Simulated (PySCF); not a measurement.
# Dipole polarisabilities along the halogens, charge +2

Calculated with PySCF 2.14 for the ground configurations, without spin-orbit coupling: coupled response for Hartree-Fock and DFT. Mean α in bohr³, C₆ of like pairs in atomic units.

```json
{"species": "F²⁺ [He] 2s2 2p3 (aug-cc-pVQZ with one added diffuse shell each of s, p, d, f, g type, non-relativistic)", "α UHF": "1.273", "α PBE": "1.252", "α PBE0": "1.246", "C₆ UHF": "1.561", "C₆ PBE": "1.595", "C₆ PBE0": "1.572"}
{"species": "Cl²⁺ [Ne] 3s2 3p3 (aug-cc-pV(Q+d)Z with one added diffuse shell each of s, p, d, f, g type, non-relativistic)", "α UHF": "5.980", "α PBE": "5.871", "α PBE0": "5.863", "C₆ UHF": "21.28", "C₆ PBE": "20.90", "C₆ PBE0": "20.84"}
{"species": "Br²⁺ [Ar] 3d10 4s2 4p3 (aug-cc-pVQZ-PP with one added diffuse shell each of s, p, d, f, g type with ECP10MDF, ECP)", "α UHF": "8.393", "α PBE": "8.347", "α PBE0": "8.303", "C₆ UHF": "40.13", "C₆ PBE": "39.97", "C₆ PBE0": "39.68"}
{"species": "I²⁺ [Kr] 4d10 5s2 5p3 (aug-cc-pVQZ-PP with one added diffuse shell each of s, p, d, f, g type with ECP28MDF, ECP)", "α UHF": "14.03", "α PBE": "13.77", "α PBE0": "13.73", "C₆ UHF": "96.23", "C₆ PBE": "94.22", "C₆ PBE0": "93.84"}
{"species": "At²⁺ [Xe] 4f14 5d10 6s2 6p3 (aug-cc-pVQZ-PP with one added diffuse shell each of s, p, d, f, g type with ECP60MDF, ECP)", "α UHF": "15.86", "α PBE": "15.98", "α PBE0": "15.81", "C₆ UHF": "129.2", "C₆ PBE": "129.8", "C₆ PBE0": "128.3"}
```
